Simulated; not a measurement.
Reactions of C$_{3}$H$_{7}$FGe (`C=C[CH2][GeH2][F]`).

Program: an electronic-structure code. Geometries: PBE0-D4/def2-TZVP. ΔE: electronic, gas phase. CCSD(T)/CBS is the MP2 limit (def2-TZVPP, def2-QZVPP) plus CCSD(T) − MP2 in def2-TZVPP, frozen cores. This one scheme is used for every species, atoms too. Functionals use def2-TZVPP. B3LYP here is the variant with VWN-RPA as its local correlation; programs differ in this. Open shells (•) are unrestricted, without spin–orbit coupling. Spin–orbit coupling would lower the free atoms: a little for C, F; clearly for Ge. For Ge outer-core shells are correlated without core-valence functions, so the limit isn't a true one: a few kJ/mol of doubt a bond, and 10 to 20 or more in all where bonds break to atoms. Scalar relativity is left out up to krypton. Each species was taken in one conformer, which may not be the lowest.

```csv
reaction,B3LYP-D4 (kcal/mol)
`C=C[CH2][GeH2][F]` → 3 C• + F• + Ge• + 7 H•,1079.1
`C=C[CH2][GeH2][F]` + `OB(F)S[SiH3]` → `C=C[CH2][GeH]([F])[F]` + `OBS[SiH3]`,14.9
`C=C[CH2][GeH2][F]` → `F[C@H]1C[C@@H]1[GeH3]`,42.6
`C=C[CH2][GeH2][F]` → `C/[C]([GeH3])=C\F`,30.0
`C=C[CH2][GeH2][F]` + CH₃NH₂ → `C[NH][GeH2][F]` + propene,-7.5
`C=C[CH2][GeH2][F]` → propene + `[F][GeH]`,21.0
`C=C[CH2][GeH2][F]` → `[F][GeH]1[CH2]C[CH2]1`,-0.8
`C=C[CH2][GeH2][F]` + H₂ → `[CH3][GeH2][F]` + ethylene,-12.7
`C=C[CH2][GeH2][F]` + `NBF` → `F[BH][GeH2][F]` + `C=CCN`,56.1
`C=C[CH2][GeH2][F]` → `C=[C](F)[GeH2][CH3]`,26.7
```

(1) Give the CCSD(T)/CBS values in the same order. (Estimate.)

Largest T1 diagnostic: 0.014, for `[F][GeH]`.

Answers

(1) The calculation gave: 1083.0, 14.8, 42.1, 31.4, -7.2, 26.5, -4.3, -12.6, 56.4, 27.7 kcal/mol.

Wall-clock times of runs on species here (2 to 12 atoms): PBE0-D4/def2-TZVPP single point (18 runs), 0.05 to 4 s each on 2 to 4 threads, plus one NVIDIA H100 GPU for one of the runs; CCSD(T)/def2-TZVPP single point (18 runs), 0.1 s to 6.8 min each on 2 to 4 threads, plus one NVIDIA H100 GPU for one of the runs. They ran on various AMD EPYC and Arm Neoverse processors (where recorded). Some hosts and some GPUs were shared with other jobs. The program was a development build.
